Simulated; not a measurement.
Values are calculated unless marked as measured or tabulated.
Valence configurations of the thorium ion Th+ (all share [Rn]). Level of theory: Dirac Kohn-Sham, LDA (Slater exchange, Perdew-Wang correlation), spin-unpolarised, spherical densities, point nucleus; open shells are shared between the two j in proportion to 2j + 1 (a radial shooting solver on a logarithmic mesh with Libxc functionals). Energies are relative to 6d1 7s2; eigenvalues in eV.

valence          E (eV)  e(5f5/2)  e(5f7/2)  e(6d3/2)  e(6d5/2)  e(7p1/2)
6d1 7s2           0.000         -         -   -10.044    -9.408         -
6d1 7s1 7p1       4.212         -         -   -10.986   -10.323    -7.453
7s1 7p2           8.513         -         -         -         -    -8.409
7s2 7p1           3.957         -         -         -         -    -7.866
5f1 7s2          -0.558    -8.638    -8.042         -         -         -
6d1 7p2           8.547         -         -   -11.872   -11.181    -8.006
5f1 7s1 7p1       3.387    -9.823    -9.218         -         -    -7.119
5f2 7s1           2.106    -5.268    -4.768         -         -         -
5f0.5 6d1 7s1.5  -0.056    -9.421    -8.791    -9.086    -8.515         -
5f2 6d1           3.780    -4.429    -3.945    -6.727    -6.311         -

NIST lists [Rn] 6d1 7s2 as the ground configuration; this level of theory puts 5f1 7s2 lower, by 0.558 eV. The energies are those of spherical spin-averaged densities, not of single terms.

Run times: 10 timed runs behind this needed 0.19 to 0.3 s of wall time each (median 0.23 s), on one thread (processor not recorded).
